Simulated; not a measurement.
A set of 12 reactions (group exchange), with CCSD(T)/CBS values in kJ/mol:

| reaction | ΔE |
| --- | --- |
| `O[SiH](O)O[SiH](O)Cl` + `BC` → `CB[SiH](O)Cl` + `O[SiH](O)O` | 156.6 |
| `[CH3][AlH][SnH2][SiH3]` + `[F][InH][F]` → `[F][In]([F])[SiH3]` + `[CH3][AlH][SnH3]` | -12.2 |
| `CS[SiH]` + `N=CS` → `[SiH]S` + `CSC=N` | -12.9 |
| `[NH2][AlH][OH]` + `C=CF` → `[OH][AlH]/[CH]=C/F` + NH₃ | 68.1 |
| `C#C[SiH2]F` + `BB` → `BB[SiH2]F` + `C#C` | 45.3 |
| `C[CH2][GeH]([OH])[OH]` + `CC(N)F` → `[OH][GeH]([OH])[F]` + `CCC(C)N` | -88.6 |
| `C[SiH](F)[SiH2]F` + `[NH2][GeH2][F]` → `[CH3][GeH]([NH2])[F]` + `F[SiH2][SiH2]F` | 6.3 |
| `C#CO` + `C[CH2][SnH3]` → `C#C[CH](C)[SnH3]` + H₂O | -93.5 |
| `CC[O][Ga]([CH3])[F]` + `NC[SiH3]` → `[CH3][Ga]([F])[SiH3]` + `CCOCN` | 74.6 |
| `CC[O][Ga]([CH3])[F]` + `O=C[SeH]` → `[CH3][Ga]([F])[SeH]` + `CCOC=O` | -95.1 |
| `CC1(I)BC1` + `[F][Al]([F])[SiH3]` → `C[SiH2][Al]([F])[F]` + `IC1BC1` | -23.3 |
| `C[Si](N)(O)O[SiH3]` + `N=C([SiH3])CI` → `N[Si](O)([SiH3])O[SiH3]` + `CC(=N)CI` | 21.2 |

Program: an electronic-structure code. Geometries: PBE0-D4/def2-TZVP. ΔE: electronic, gas phase. CCSD(T)/CBS adds triple-zeta CCSD(T) − MP2 to the extrapolated MP2 energy (def2 sets, frozen cores). This one scheme is used for every species. Functionals use def2-TZVPP. B3LYP here is the variant with VWN-RPA as its local correlation; programs differ in this. Elements past krypton have def2 core potentials. For Ga, Ge, I, In, Se, Sn outer-core shells are correlated without core-valence functions, which leaves a few kJ/mol of doubt a bond. Scalar relativity is left out up to krypton. Each species was taken in one conformer, which may not be the lowest. Close contacts that the SMILES don't draw, and that count in the energies: B···I 2.58 Å in `CC1(I)BC1`.

(1) Give the mean, mean absolute and largest difference (level minus CCSD(T)/CBS, kJ/mol) for: PBE-D4, r2SCAN-D4, PBE0-D4, B3LYP-D4, B2PLYP, B3LYP, HF/def2-TZVPP, MP2/def2-TZVPP, SCS-MP2/def2-TZVPP, CCSD/def2-TZVPP, MP2/def2-QZVPP, SCS-MP2/def2-QZVPP, HF/CBS(def2), CCSD/CBS(def2). (An estimate is asked.)

The largest T1 diagnostic in the set is 0.017, for `[F][InH][F]` (customary mark 0.02).

CCSD(T)/CBS is a level of theory with its own doubt, and the functionals carry their triple-zeta basis error, so these figures describe this set and don't rank the functionals.

## Answers

(1) The program gave:
| level | mean | mean absolute | largest |
| --- | --- | --- | --- |
| PBE-D4 | -3.1 | 10.8 | -24.3 |
| r2SCAN-D4 | -0.3 | 4.7 | 15.9 |
| PBE0-D4 | -3.1 | 8.1 | -17.1 |
| B3LYP-D4 | 0.8 | 4.5 | 15.2 |
| B2PLYP | 1.2 | 3.4 | 14.4 |
| B3LYP | 0.2 | 7.2 | 24.6 |
| HF/def2-TZVPP | 1.2 | 9.8 | 23.4 |
| MP2/def2-TZVPP | 1.8 | 4.6 | 10.5 |
| SCS-MP2/def2-TZVPP | 2.5 | 4.3 | 10.9 |
| CCSD/def2-TZVPP | 0.2 | 2.0 | 8.2 |
| MP2/def2-QZVPP | 1.7 | 4.8 | 11.2 |
| SCS-MP2/def2-QZVPP | 2.4 | 4.3 | 10.7 |
| HF/CBS(def2) | 1.7 | 10.2 | 24.1 |
| CCSD/CBS(def2) | -0.1 | 1.5 | -4.4 |

Wall times of runs on species here (3 to 16 atoms): PBE-D4/def2-TZVPP single point (47 runs), 0.25 to 9.5 s each on 2 to 4 threads, plus one NVIDIA H100 GPU for 6 of the runs; r2SCAN-D4/def2-TZVPP single point (47 runs), 0.45 to 14 s each on 2 to 4 threads, plus one NVIDIA H100 GPU for 6 of the runs; MP2/def2-QZVPP single point (35 runs), 3.2 to 43 s each on 2 to 4 threads, plus one NVIDIA H100 GPU for 7 of the runs; PBE0-D4/def2-TZVP vibrational analysis (32 runs), 0.8 s to 4.4 min each on 2 to 4 threads, plus one NVIDIA H100 GPU for one of the runs. They ran on various AMD EPYC, Arm Neoverse and Intel Xeon processors (where recorded). Some hosts and some GPUs were shared with other jobs. The program was a development build.
